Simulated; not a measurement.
Reactions of C₂H₅BO₂, SMILES `CBOC=O`.

Isolated molecules relaxed with PBE0-D4/def2-TZVP; ΔE leaves out vibrations. CCSD(T)/CBS is the MP2 limit (def2-TZVPP, def2-QZVPP) plus CCSD(T) − MP2 in def2-TZVPP, frozen cores. This one scheme is used for every species. DFT in def2-TZVPP. For Ga outer-core shells are correlated without core-valence functions, which leaves a few kJ/mol of doubt a bond. Scalar relativity is left out up to krypton. One conformer a species, not always the lowest.

```json
{"reaction": "`CBOC=O` + `[CH3][GaH][F]` → `C[BH][Ga]([CH3])[F]` + `O=CO`", "ωB97M-V (eV)": "1.34"}
{"reaction": "`CBOC=O` + `OB(O)S` → `O=COB(O)S` + `CBO`", "ωB97M-V (eV)": "-0.23"}
{"reaction": "`CBOC=O` + `F[CH2][AlH2]` → `CB[CH](F)[AlH2]` + `O=CO`", "ωB97M-V (eV)": "0.75"}
{"reaction": "`CBOC=O` + `C1N[SiH2]O1` → `O=CN1CO[SiH2]1` + `CBO`", "ωB97M-V (eV)": "-0.52"}
{"reaction": "`CBOC=O` + `NC[SiH3]` → `CBNC[SiH3]` + `O=CO`", "ωB97M-V (eV)": "-0.40"}
{"reaction": "`CBOC=O` + `BS[SiH3]` → `BS[SiH2]BC` + `O=CO`", "ωB97M-V (eV)": "1.36"}
```

Task: Give the CCSD(T)/CBS values in the same order. (Best estimate.)

Result: Computed: 1.28, -0.22, 0.80, -0.53, -0.39, 1.33 eV.

Largest T1 diagnostic: 0.016, for `O=CO`.

Wall-clock times of runs on species here (5 to 15 atoms): PBE0-D4/def2-TZVPP single point (15 runs), 1.2 to 6.5 s each on 2 to 4 threads; CCSD(T)/def2-QZVPP single point, 8 min on 2 threads. They ran on various AMD EPYC, Arm Neoverse and Intel Xeon processors (where recorded). Some hosts were shared with other jobs. The program was a development build.
